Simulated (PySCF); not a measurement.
Input for PySCF:
```python
from pyscf import gto, scf

mol = gto.Mole()
mol.atom = '''
    C     0.787407    1.416526    0.002472
    C     0.223075    0.007554   -0.227319
    C    -0.927506    0.047206   -1.240977
    C     1.330349   -0.934329   -0.703988
    C    -0.281101   -0.435133    1.117081
    O    -1.345051   -0.321030    1.637403
    H     0.008260    2.090268    0.352004
    H     1.585296    1.394748    0.741019
    H     1.188246    1.802264   -0.932419
    H    -1.335579   -0.949594   -1.392216
    H    -0.566246    0.424826   -2.195545
    H    -1.724439    0.695476   -0.884197
    H     2.138555   -0.971509    0.021857
    H     0.942231   -1.941084   -0.839268
    H     1.730736   -0.588104   -1.654071
'''
mol.basis = 'sto-3g'
mol.charge = 0
mol.spin = 1
mol.verbose = 3
mol.build()

mf = scf.UHF(mol)
mf.kernel()
```

What is the computed number of basis functions (HF/STO-3G (PySCF))?

39

Predict the HOMO energy from HF/STO-3G.

-6.78 eV

Estimate the <S^2> that HF/STO-3G returns for this input.

0.894

What nuclear repulsion energy does HF/STO-3G give?

237.5555 Eh

What total energy does HF/STO-3G give?

-266.0656 Eh

Give the dipole moment at the level HF/STO-3G.

1.78 D

These values belong to the state on which the SCF converged, which isn't shown to be the lowest.
